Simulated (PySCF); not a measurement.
# Nuclear quadrupole coupling in `C=Cc1ccccc1OC(F)F`

Compound: C9H8F2O.
Structure used (GFN2-xTB), in Å, numbered top down from 1:
```
atom  x, y, z in Å
C1     2.5820   -0.7070   -1.1955
C2     1.6048   -0.8102   -0.3042
C3     0.6029    0.2157   -0.0246
C4     0.8180    1.5670   -0.2979
C5    -0.1357    2.5205    0.0001
C6    -1.3335    2.1503    0.5894
C7    -1.5752    0.8173    0.8722
C8    -0.6169   -0.1331    0.5676
O9    -0.8913   -1.4771    0.8762
C10   -1.2935   -2.2336   -0.1586
F11   -2.6448   -2.1711   -0.3262
F12   -1.0216   -3.5202    0.1076
H13    2.7095    0.1632   -1.8171
H14    3.2906   -1.5031   -1.3427
H15    1.5023   -1.7175    0.2780
H16    1.7570    1.8690   -0.7345
H17    0.0581    3.5595   -0.2208
H18   -2.0797    2.8930    0.8251
H19   -2.5001    0.4995    1.3277
H20   -0.8381   -1.9714   -1.1333
```

Field gradients from the PBE0/pcSseg-1 density (PySCF, non-relativistic), principal values in atomic units, ordered |Vxx| ≤ |Vyy| ≤ |Vzz|:

```
atom      Vxx      Vyy     Vzz
  O9  -0.0712  -1.8317  1.9029
```

Find the asymmetry η = (Vxx − Vyy)/Vzz and the couplings χ = eQV/h (234.96 MHz × Q in barn × V in au), with Q(17O) = −0.0256 b.

```json
{"atom": "O9", "environment": "aryl ether oxygen", "nucleus": "17O", "η": "0.93", "χzz (MHz)": "-11.45", "χxx (MHz)": "0.43", "χyy (MHz)": "11.02"}
```

At O9 η is above 0.9: Vyy and Vzz are nearly equal in size and opposite in sign, so a small change could swap them and flip the sign of χzz. 

What is Vzz at O9 in SI units (1 au = 9.71736 × 10²¹ V/m²)?

1.9029 au = 18.491 × 10²¹ V/m².

Were the hydrogens deuterons (Q(2H) = 0.00286 b), χzz would run from 168 kHz (H20) to 227 kHz (H14).

One conformer (not necessarily the lowest) at the GFN2-xTB geometry, without solvent, vibrations or thermal averaging. GFN2-xTB bond lengths can be off by several hundredths of an ångström, more for odd bonds, and the gradients follow them. With so small a basis the couplings can be 20 % off.

The run behind these numbers computed NMR shieldings as well. The run took 47 s on one thread of an x86-64 server, on a shared host.
